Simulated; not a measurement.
C2H8ClInSe (`[CH3][In-]([CH3])([Cl])[SeH2+]`). Total charge 0; spin multiplicity 1. In: def2 effective core potential. All single points use the PBE0-D4/def2-TZVP geometry. It is one conformer, not always the lowest.

```xyz
13

C     0.825   -1.532   -1.484
In    0.502   -0.099    0.074
C    -0.106   -0.099    2.129
Cl    1.708    1.928   -0.423
Se   -1.928    1.234   -1.099
H     0.005   -2.250   -1.536
H     0.913   -1.010   -2.437
H     1.754   -2.073   -1.299
H    -0.264    0.929    2.453
H     0.677   -0.541    2.748
H    -1.024   -0.673    2.268
H    -2.154    1.988    0.140
H    -0.907    2.199   -1.534
```

What is the dipole moment at ωB97M-V/def2-TZVPP? (Best estimate.)

Computed: 3.76 D, with components (-3.40, -1.59, 0.25) D in this frame, pointing from negative to positive charge.

And with PBE, r2SCAN, B3LYP? (An estimate is asked.)

Computed: PBE 3.70 D, r2SCAN 3.79 D, B3LYP 3.79 D.

Give the Mulliken charges with ωB97M-V, r2SCAN, B3LYP in def2-TZVPP. (Estimate.)

Computed: 
```csv
atom,ωB97M-V,r2SCAN,B3LYP
C1,-0.59,-0.44,-0.55
In2,0.65,0.70,0.79
C3,-0.60,-0.45,-0.56
Cl4,-0.44,-0.49,-0.48
Se5,-0.10,-0.08,-0.08
H6,0.13,0.08,0.11
H7,0.14,0.09,0.12
H8,0.13,0.09,0.11
H9,0.14,0.09,0.12
H10,0.14,0.09,0.11
H11,0.13,0.08,0.10
H12,0.12,0.10,0.09
H13,0.15,0.13,0.12
```

B3LYP here is the variant with VWN-RPA as its local correlation; programs differ in this.

Wall times of runs on this molecule (13 atoms): PBE0-D4/def2-TZVPP single point, 9 s; B97M-V/def2-TZVPP single point, 20 s; wB97M-V/def2-TZVPP single point, 30 s; PBE0-D4/def2-TZVP relaxation, 6.9 min; PBE0-D4/def2-TZVP vibrational analysis, 7.7 min. They ran on 4 threads of Arm Neoverse V1. The hosts were shared, and the program was a development build.
